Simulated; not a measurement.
Reaction (ligand exchange at a B–O bond): `B[O][Zn][SiH3]` + `[OH][GaH2]` → `B[O][GaH2]` + `[OH][Zn][SiH3]`

Program: an electronic-structure code. Geometries: PBE0-D4/def2-TZVP. ΔE: electronic, gas phase. CCSD(T)/CBS is the MP2 limit (def2-TZVPP, def2-QZVPP) plus CCSD(T) − MP2 in def2-TZVPP, frozen cores. DFT in def2-TZVPP. HSE06 is defined as in plane-wave codes. For Ga outer-core shells are correlated without core-valence functions, which leaves a few kJ/mol of doubt a bond. Scalar relativity is left out up to krypton. One conformer a species, not always the lowest.

```csv
level,ΔE (kJ/mol)
PBE-D4,14.6
B97M-V,16.3
ωB97X-V,16.1
PBE,14.8
HSE06,16.2
HF/def2-SVP,28.2
HF/def2-TZVPP,16.5
HF/CBS(def2),15.9
```

(1) What does CCSD(T)/CBS give? (Best estimate.)

Largest T1 diagnostic among the species: 0.016.

## Answers

(1) The calculation gave: +17.5 kJ/mol. The listed levels differ from it by -2.9, -1.2, -1.4, -2.7, -1.3, 10.7, -1.0, -1.6 kJ/mol.

At CCSD(T), def2-SVP lies +22.4 kJ/mol from the extrapolated value and def2-TZVPP +1.1 kJ/mol. Leaving LDA and LC-ωPBE aside and taking each functional with its dispersion term where it has one, the values, not all of them listed here, spread over 4.1 kJ/mol, from BLYP-D4 to PBE-QIDH.

CCSD(T)/CBS has its own doubt, a few kJ/mol and more with outer-core shells, so smaller differences from it don't rank the levels.

Wall-clock times of runs on species here (5 to 9 atoms): BLYP-D4/def2-TZVPP single point (4 runs), 1.5 to 3.4 s each; PBE0-D4/def2-TZVP vibrational analysis (4 runs), 75 s to 2.5 min each. They ran on 2 to 4 threads of various AMD EPYC and Arm Neoverse processors (where recorded). Some hosts were shared with other jobs. The program was a development build.
